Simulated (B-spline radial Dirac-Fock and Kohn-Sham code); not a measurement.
These are calculated numbers from a radial atomic solver; the model is Dirac-Fock (average of configuration) total-energy differences with a finite nucleus, the Breit interaction including its frequency dependence, and self-energy and vacuum-polarisation corrections. The model has no electron correlation.

Q: Identify the element and charge state from the binding energies below (tabulated ground configuration; the least bound level is included).

```csv
level,binding energy (eV)
K,138699.5
L3,20689.5
M2,6873.7
N3,1642.4
N4,1335.9
O2,649.5
"O6,7",275.0
```

A: Es¹⁵⁺: Z = 99 with 84 electrons, [Xe] 4f14 5d10 5f4 6s2. The hydrogen-like estimate √(E/Ry) = 101.0 for the K level lies 2.0 above Z (screening lowers it, relativity raises it); the outermost level, at 275.0 eV, fixes the charge.
